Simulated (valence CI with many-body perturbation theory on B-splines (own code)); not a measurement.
## Level structure of At LXXII

Level of theory: configuration interaction combined with many-body perturbation theory (CI+MBPT): four valence electrons over a frozen Dirac-Fock core [Ne], radial functions for each j: 11 s, 11 p, 9 d, 7 f, 5 g, 2 h, 1 i, with the one-electron correlation potential Σ1, the two-electron term Σ2, the three-electron term Σ3, Breit, model QED; selected CI, second order for the rest (own B-spline code, finite nucleus).

The last digits are not significant, and no measured levels were compared; by estimate large intervals hold to a few tenths of a per cent, small ones and those within an open d or f shell to about a per cent.

Levels 1 to 45 of 73, with energies above the lowest level, (3s^2 3p1/2^2) J=0. "Leading %" is the weight of the configuration and term that name the level; weights of strongly mixed levels are sums over their largest components and can fall short. In the jj column 3d3/2^4 stands for four electrons in 3d with j = 3/2. Lifetimes count E1, E2, E3, M1 and M2 decay at the calculated energies, and are blank where another channel may lead or the interval is too uncertain; long ones can be off by a factor of two.

| No. | Configuration | Term | J | E (eV) | Leading % | g | Lifetime | Leading jj |
| --- | --- | --- | --- | --- | --- | --- | --- | --- |
| 1 | 3s2 3p2 | 3P | 0 | 0.0 | 68 |  |  | 3s^2 3p1/2^2 (100 %) |
| 2 | 3s2 3p2 | 3P | 1 | 690.0 | 100 | 1.484 | 499 ps | 3s^2 3p1/2 3p3/2 (100 %) |
| 3 | 3s2 3p2 | 1D | 2 | 700.7 | 65 | 1.152 | 15.1 ns | 3s^2 3p1/2 3p3/2 (100 %) |
| 4 | 3s 3p3 | 3P° | 2 | 903.2 | 48 | 1.499 | 23.4 ps | 3s 3p1/2^2 3p3/2 (97 %) |
| 5 | 3s 3p3 | 3D° | 1 | 933.7 | 25 | 1.046 | 464 fs | 3s 3p1/2^2 3p3/2 (78 %) |
| 6 | 3s2 3p 3d | 3F° | 2 | 952.3 | 74 | 0.750 | 63.6 ps | 3s^2 3p1/2 3d3/2 (99 %) |
| 7 | 3s2 3p 3d | 3D° | 1 | 1008.5 | 40 | 0.889 | 63.0 fs | 3s^2 3p1/2 3d3/2 (78 %) |
| 8 | 3s2 3p 3d | 3P° | 2 | 1130.7 | 47 | 1.276 | 1.51 ps | 3s^2 3p1/2 3d5/2 (98 %) |
| 9 | 3s2 3p 3d | 3F° | 3 | 1132.9 | 49 | 1.096 | 2.10 ps | 3s^2 3p1/2 3d5/2 (99 %) |
| 10 | 3s 3p2 3d | 3D | 1 | 1170.9 | 46 | 0.454 | 11.9 ps | 3s 3p1/2^2 3d3/2 (100 %) |
| 11 | 3s 3p2 3d | 3D | 2 | 1180.0 | 30 | 1.106 | 12.3 ps | 3s 3p1/2^2 3d3/2 (99 %) |
| 12 | 3s 3p2 3d | 3D | 3 | 1343.7 | 37 | 1.330 | 1.93 ps | 3s 3p1/2^2 3d5/2 (99 %) |
| 13 | 3s 3p2 3d | 3F | 2 | 1360.5 | 26 | 1.030 | 1.79 ps | 3s 3p1/2^2 3d5/2 (99 %) |
| 14 | 3s2 3p2 | 3P | 2 | 1399.7 | 65 | 1.310 | 90.6 ps | 3s^2 3p3/2^2 (99 %) |
| 15 | 3s2 3p2 | 1S | 0 | 1423.8 | 67 |  | 136 ps | 3s^2 3p3/2^2 (99 %) |
| 16 | 3s 3p3 | 3D° | 2 | 1580.3 | 49 | 1.524 | 585 fs | 3s 3p1/2 3p3/2^2 (96 %) |
| 17 | 3s 3p3 | 3D° | 3 | 1603.5 | 95 | 1.306 | 827 fs | 3s 3p1/2 3p3/2^2 (95 %) |
| 18 | 3s 3p3 | 3P° | 0 | 1615.5 | 83 |  | 481 fs | 3s 3p1/2 3p3/2^2 (83 %) |
| 19 | 3s 3p3 | 1D° | 2 | 1632.1 | 52 | 1.087 | 240 fs | 3s 3p1/2 3p3/2^2 (67 %) |
| 20 | 3s 3p3 | 3P° | 1 | 1634.1 | 29 | 1.258 | 292 fs | 3s 3p1/2 3p3/2^2 (78 %) |
| 21 | 3s 3p3 | 3P° | 1 | 1648.7 | 31 | 1.326 | 91.5 fs | 3s 3p1/2 3p3/2^2 (98 %) |
| 22 | 3s2 3p 3d | 3F° | 3 | 1686.9 | 47 | 1.068 | 140 fs | 3s^2 3p3/2 3d3/2 (95 %) |
| 23 | 3s2 3p 3d | 3P° | 1 | 1695.8 | 42 | 1.115 | 73.1 fs | 3s^2 3p3/2 3d3/2 (78 %) |
| 24 | 3s2 3p 3d | 3D° | 2 | 1696.3 | 36 | 1.053 | 58.3 fs | 3s^2 3p3/2 3d3/2 (64 %) |
| 25 | 3s2 3p 3d | 3P° | 0 | 1696.8 | 83 |  | 90.4 fs | 3s^2 3p3/2 3d3/2 (83 %) |
| 26 | 3s2 3p 3d | 3F° | 4 | 1812.8 | 99 | 1.233 | 272 ps | 3s^2 3p3/2 3d5/2 (99 %) |
| 27 | 3s2 3p 3d | 3P° | 2 | 1825.4 | 43 | 1.212 | 2.31 ps | 3s^2 3p3/2 3d5/2 (98 %) |
| 28 | 3s 3p2 3d | 5F | 2 | 1827.0 | 30 | 1.129 | 1.52 ps | 3s 3p1/2 3p3/2 3d3/2 (79 %) |
| 29 | 3s 3p2 3d | 5D | 0 | 1833.7 | 76 |  | 6.92 ps | 3s 3p1/2 3p3/2 3d3/2 (95 %) |
| 30 | 3s 3p2 3d | 5D | 1 | 1836.6 | 49 | 1.109 | 4.61 ps | 3s 3p1/2 3p3/2 3d3/2 (100 %) |
| 31 | 3s 3p2 3d | 5F | 3 | 1843.5 | 41 | 1.115 | 4.18 ps | 3s 3p1/2 3p3/2 3d3/2 (98 %) |
| 32 | 3s2 3p 3d | 3D° | 3 | 1850.0 | 65 | 1.205 | 871 fs | 3s^2 3p3/2 3d5/2 (97 %) |
| 33 | 3p4 | 3P | 2 | 1855.0 | 35 | 1.214 | 274 fs | 3p1/2^2 3p3/2^2 (52 %) |
| 34 | 3s2 3p 3d | 1P° | 1 | 1863.0 | 62 | 1.069 | 1.19 ps | 3s^2 3p3/2 3d5/2 (98 %) |
| 35 | 3s 3p2 3d | 3G | 4 | 1864.4 | 32 | 1.138 | 17.6 ps | 3s 3p1/2 3p3/2 3d3/2 (97 %) |
| 36 | 3p4 | 1S | 0 | 1872.4 | 44 |  | 229 fs | 3p1/2^2 3p3/2^2 (67 %) |
| 37 | 3s 3p2 3d | 3F | 2 | 1880.3 | 54 | 0.907 | 240 fs | 3s 3p1/2 3p3/2 3d3/2 (86 %) |
| 38 | 3s 3p2 3d | 3D | 3 | 1889.6 | 32 | 1.211 | 130 fs | 3s 3p1/2 3p3/2 3d3/2 (98 %) |
| 39 | 3s 3p2 3d | 3P | 1 | 1895.0 | 29 | 1.617 | 122 fs | 3s 3p1/2 3p3/2 3d3/2 (98 %) |
| 40 | 3s 3p2 3d | 3G | 3 | 1899.5 | 40 | 0.970 | 118 fs | 3s 3p1/2 3p3/2 3d3/2 (99 %) |
| 41 | 3s 3p2 3d | 3D | 2 | 1899.9 | 23 | 1.327 | 81.2 fs | 3s 3p1/2 3p3/2 3d3/2 (84 %) |
| 42 | 3s 3p2 3d | 3D | 1 | 1901.0 | 47 | 0.822 | 102 fs | 3s 3p1/2 3p3/2 3d3/2 (99 %) |
| 43 | 3s 3p2 3d | 3F | 2 | 1932.0 | 22 | 0.964 | 64.1 fs | 3s 3p1/2 3p3/2 3d3/2 (67 %) |
| 44 | 3s 3p2 3d | 3D | 1 | 1933.5 | 41 | 0.978 | 58.2 fs | 3s 3p1/2 3p3/2 3d3/2 (98 %) |
| 45 | 3s 3p2 3d | 3P | 0 | 1937.9 | 44 |  | 75.3 fs | 3s 3p1/2 3p3/2 3d3/2 (48 %) |

The ionisation energy to 3s2 3p 2P°_1/2 of the next ion comes out as 9329.1 eV (NIST: 9330 ± 60 eV (theoretical)). All 73 levels together are meant to be complete up to 2159.8 eV.

Time and hardware: the calculation behind this took 3.5 min on one thread of Arm Neoverse V1. The host was shared with other jobs.
